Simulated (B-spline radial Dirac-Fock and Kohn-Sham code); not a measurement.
# L1 emission of Lv

System: neutral livermorium, [Rn] 5f14 6d10 7s2 7p4 (predicted ground configuration).

Model: a relativistic independent-particle model: LDA orbitals of the hole state, radiative multipoles to third order, Auger rates from the Coulomb interaction with a continuum orbital, Dirac-Fock energies. Program: a radial finite-basis atomic code.

| line | multipole | energy (eV) | width (meV) | share (%) |
| --- | --- | --- | --- | --- |
| L1-L3 | E1 | 14210.5 | 1970 | 21.4 |
| L1-M1 | M1 | 31830.3 | 1.33 | 0.0145 |
| Lβ4 | E1 | 32365.6 | 3480 | 37.9 |
| Lβ3 | E1 | 35582.0 | 997 | 10.9 |
| L1-M4 | E2 | 36418.6 | 257 | 2.80 |
| L1-M5 | E2 | 36937.5 | 370 | 4.03 |
| Lγ2 | E1 | 40507.0 | 979 | 10.7 |
| Lγ3 | E1 | 41440.3 | 411 | 4.47 |
| L1-N4 | E2 | 41854.1 | 54.7 | 0.596 |
| L1-N5 | E2 | 41998.9 | 87.4 | 0.952 |
| L1-N6 | E3 | 42541.5 | 1.67 | 0.0182 |
| L1-N7 | E3 | 42583.6 | 1.93 | 0.0210 |
| L1-O2 | E1 | 42919.4 | 290 | 3.16 |
| Lγ4 | E1 | 43190.3 | 131 | 1.42 |
| L1-O4 | E2 | 43371.7 | 13.5 | 0.147 |
| L1-O5 | E2 | 43409.6 | 22.0 | 0.240 |
| L1-P2 | E1 | 43611.1 | 70.8 | 0.771 |
| L1-P3 | E1 | – | 29.5 | 0.321 |
| L1-P4 | E2 | 43735.0 | 2.17 | 0.0236 |
| L1-P5 | E2 | 43740.4 | 3.38 | 0.0368 |
| L1-Q2 | E1 | 43754.7 | 6.56 | 0.0715 |
| L1-Q3 | E1 | 43762.7 | 2.19 | 0.0239 |

The listed lines hold 100.0 % of the radiative rate. A dash stands for an energy that rests on an unreliable hole state. The radiative width is 9.18 eV in the length form and 9.29 eV in the velocity form; the two differ because the transition energies are not eigenvalue differences of the potential that gave the orbitals.

Values without a named source are computed, but for edge energies of neutral atoms, which are taken from tables.
